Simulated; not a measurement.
# Ligand exchange: C2H5FMg + GeH2(GeH3)(OH) → C2H6MgO + GeH2(GeH3)F

Gas-phase species: C2H5FMg `C[CH2][Mg][F]`, singlet; GeH2(GeH3)(OH), singlet; C2H6MgO `C[CH2][Mg][OH]`, singlet; GeH2(GeH3)F, singlet. The partners trade F for OH: Mg–F and Ge–OH bonds give way to Mg–OH and Ge–F.

Shapes, held fixed at every level: PBE0-D4/def2-TZVP. Flexible molecules stand in one conformer, not always the lowest. Programs: an electronic-structure code. The zero-point and thermal change to 298 K, harmonic and unscaled (PBE0-D4/def2-TZVP), is -1.7 kJ/mol.

```
             level                    kind  ΔH(298 K) (kJ/mol)  less CCSD(T)/def2-TZVPP
       HF/def2-SVP            Hartree–Fock               +20.3                     -7.2
     HF/def2-TZVPP            Hartree–Fock               +19.2                     -8.3
 PBE-D4/def2-TZVPP                     GGA               +30.1                     +2.6
wB97X-V/def2-TZVPP  range-separated hybrid               +24.8                     -2.7
 B2PLYP/def2-TZVPP           double hybrid               +25.6                     -1.9
      MP2/def2-SVP     perturbation theory               +30.1                     +2.6
    MP2/def2-TZVPP     perturbation theory               +28.4                     +0.9
CCSD(T)/def2-TZVPP   coupled cluster or CI               +27.5                      0.0
```

The highest level, CCSD(T)/def2-TZVPP, gives ΔH(298 K) = +27.5 kJ/mol; the levels span +19.2 to +30.1. The column of differences is taken from that level and isn't an error. No measured value is set beside it here. Relativity is left out for Ge. Outer-core shells of Ge, Mg are correlated, in sets that cover them unevenly. Sets without diffuse functions underbind ionic bonds of s-block metals.

Cost: 19 timed runs behind this (inputs of 8 to 10 atoms) took 1.4 s to 2.1 min of wall time each (median 6 s), on 2 to 4 threads of Arm Neoverse V1 or Arm Neoverse V2 (where recorded). Among them: PBE-D4/def2-TZVPP single point (3 runs), 1.4 to 2.2 s each on 4 threads; PBE0-D4/def2-TZVP vibrational analysis (4 runs), 56 s to 1.8 min each on 2 to 4 threads. The times give a sense of scale, and aren't a controlled comparison. Some hosts were shared with other jobs. The program was a development build.
